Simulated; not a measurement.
Reactions of CH$_{7}$BOSi, SMILES `BO[SiH2]C`.

Computed with an electronic-structure code on PBE0-D4/def2-TZVP structures; ΔE is electronic, products minus reactants. CCSD(T)/CBS is the MP2 limit (def2-TZVPP, def2-QZVPP) plus CCSD(T) − MP2 in def2-TZVPP, frozen cores. This one scheme is used for every species, atoms too. No spin–orbit coupling; open shells (•) take unrestricted orbitals. Spin–orbit coupling would lower the free atoms: a little for B, C, O, Si. Elements past krypton have def2 core potentials. For Sn outer-core shells are correlated without core-valence functions, so the limit isn't a true one: a few kJ/mol of doubt a bond, and 10 to 20 or more in all where bonds break to atoms. Each species was taken in one conformer, which may not be the lowest.

(1) Order these by ΔE at CCSD(T)/CBS, lowest first. (Estimate.)
A. `BO[SiH2]C` + `F[C]1(S)[NH][AlH]1` → `CS[C]1(F)[NH][AlH]1` + `BO[SiH3]`
B. `BO[SiH2]C` + `N[SiH](F)F` → `BN[SiH](F)F` + `C[SiH2]O`
C. `BO[SiH2]C` → `BO` + `C[SiH]`
D. `BO[SiH2]C` → `B[O]`• + `C[SiH2]`•
E. `BO[SiH2]C` + `CN[SiH2][SiH3]` → `BN(C)[SiH2][SiH3]` + `C[SiH2]O`
F. `BO[SiH2]C` + H–F → `C[SiH2]F` + `BO`
G. `BO[SiH2]C` + `[NH2][SnH3]` → `C[SiH2][NH][SnH3]` + `BO`
H. `BO[SiH2]C` → B• + C• + 7 H• + O• + Si•

Largest T1 diagnostic: 0.040, for `B[O]`•, so its coupled-cluster energy is less sure.

Answers

(1) F (-0.47 eV), E (-0.13 eV), B (+0.08 eV), G (+0.26 eV), A (+0.54 eV), C (+3.36 eV), D (+5.03 eV), H (+42.13 eV).

Wall times of runs on species here (2 to 15 atoms): PBE0-D4/def2-TZVPP single point (17 runs), 0.15 to 4.7 s each; PBE0-D4/def2-TZVP vibrational analysis (16 runs), 1.2 s to 5.2 min each. They ran on 2 to 4 threads of various AMD EPYC, Arm Neoverse and Intel Xeon processors (where recorded). Some hosts were shared, and the program was a development build.
